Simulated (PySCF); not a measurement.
## At: excitation energy

At [Xe] 4f14 5d10 6s2 6p5 (2P) → At [Xe] 4f14 5d10 6s1 6p5 6d1 (high-spin determinant), as a difference of total energies. Calculation: PySCF 2.14, in aug-cc-pwCVDZ-PP with ECP60MDF (6s5p4d1f, 48 functions); scalar relativity through the core potential. Correlated levels: valence: 5s2 5p6 5d10 frozen; valence and next inner shell: nothing frozen outside the core potential. The calculations carry no spin-orbit coupling.

```tsv
method	excitation energy (cm⁻¹)
UHF	182680
LDA	179810
PBE	176540
PBE0	179510
r2SCAN	179350
PBEsol	177460
BP86	176940
MN15	185550
HSE06	179350
MP2 (valence)	180120
SCS-MP2 (valence)	179090
MP2 (valence and next inner shell)	182400
SCS-MP2 (valence and next inner shell)	180670
```

The upper state lies above the first ionisation limit, where it may autoionise and the basis confines it.

The promoted electron is Rydberg-like, and one or two diffuse shells describe it only roughly, which tends to raise the upper state.

In the upper state the promoted electron has a positive orbital energy at LDA, PBE, PBE0, r2SCAN, PBEsol, BP86, MN15, HSE06, so the basis confines it.

One determinant can mix LS terms or lose the atom's symmetry, so its energy needn't be that of a pure term.
